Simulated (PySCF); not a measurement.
Species: C₅H₁₀P₂Se.
Atom-mapped SMILES: `[CH3:1][C:2]1=[CH:3][CH2:4][P@:5]([PH2:6])(=[Se:7])[CH2:8]1` (hydrogens: H9, H10, H11 on C1; H12 on C3; H13, H14 on C4; H15, H16 on P6; H17, H18 on C8)

Method used: PBE0-D3(BJ)/def2-SVP geometry optimisation, gas phase (PySCF 2.14.0).

Q: Give the optimised bond lengths and angles.

A: 
| bond | length (bohr) | order |
| --- | --- | --- |
| C1–C2 | 2.818 | single |
| C2=C3 | 2.539 | double |
| C3–C4 | 2.832 | single |
| C4–P5 | 3.499 | single |
| P5–P6 | 4.213 | single |
| P5=Se7 | 3.952 | double |
| P5–C8 | 3.496 | single |
| C2–C8 | 2.849 | single |
| C1–H9, C1–H10, C1–H11 | 2.082 | single |
| C3–H12 | 2.068 | single |
| C4–H13 | 2.081 | single |
| C4–H14 | 2.087 | single |
| P6–H15, P6–H16 | 2.699 | single |
| C8–H17 | 2.082 | single |
| C8–H18 | 2.086 | single |

Bonds in one row agree within 0.02 bohr and their mean is given. Orders are formal, as drawn. A selection of angles:
| angle | degrees |
| --- | --- |
| C2–C1–H9 | 111.0 |
| H9–C1–H10 | 108.4 |
| C1–C2–C3 | 125.2 |
| C1–C2–C8 | 119.3 |
| C3–C2–C8 | 115.5 |
| C2–C3–C4 | 117.7 |
| C2–C3–H12 | 121.7 |
| C4–C3–H12 | 120.5 |
| C3–C4–P5 | 103.2 |
| C3–C4–H13 | 114.4 |
| C3–C4–H14 | 113.2 |
| P5–C4–H13 | 111.6 |
| P5–C4–H14 | 107.0 |
| H13–C4–H14 | 107.2 |
| C4–P5–P6 | 101.5 |
| C4–P5–Se7 | 119.1 |
| C4–P5–C8 | 93.2 |
| P6–P5–Se7 | 118.3 |
| P6–P5–C8 | 100.8 |
| Se7–P5–C8 | 119.4 |
| P5–P6–H15 | 91.5 |
| H15–P6–H16 | 92.6 |
| P5–C8–H17 | 111.7 |
| P5–C8–H18 | 107.7 |
| C2–C8–P5 | 104.0 |
| C2–C8–H17 | 113.5 |
| C2–C8–H18 | 112.6 |
| H17–C8–H18 | 107.3 |

Dihedral angles: C1–C2–C3–C4 180° (antiperiplanar); C2–C3–C4–P5 -17° (synperiplanar); C3–C4–P5–P6 -80° (synclinal); C4–P5–C8–C2 -22° (synperiplanar); C1–C2–C8–P5 -163° (antiperiplanar).

P5 (phosphorus bonded to 2 C, P and Se) has angles from 93.2° to 119.4°. P6 (three-coordinate phosphorus) is pyramidal (angles 92.6°, 91.5° and 91.2°, sum 275.4°, 0.89 Å off the plane of its three neighbours). The 5-membered ring C2–C3–C4–P5–C8 has internal angles of 93.2° to 117.7° (sum 534°, against 540° for a flat polygon); it is puckered, 0.13 Å rms from its mean plane, widest ring torsion 22°. Of the pairs four or more bonds apart, H10···H12 is among the closest relative to their van der Waals radii: 2.49 Å, 104 % of the sum of Bondi's values. The 4 C–C bonds span 1.344 Å (C2=C3, drawn double) to 1.508 Å (C2–C8, drawn single), a spread of 0.164 Å.

Point group: C1 (no symmetry element, even within 0.4 Å). Whether it is a minimum is left open (no frequencies). The numbers are those of one conformer (C4–P5–P6–H -87° and 180°, C2–C3–C4–P5 -17°, C3–C4–P5–P6 -80°, C4–P5–C8–C2 -22°, C1–C2–C8–P5 -163°).

Cost: the PBE0-D3(BJ)/def2-SVP geometry optimisation behind this (18 atoms in its input) took 9.9 min of wall time on one thread of Arm Neoverse N1, with a peak memory of 0.9 GiB. The host was shared with other jobs, which can slow a run.
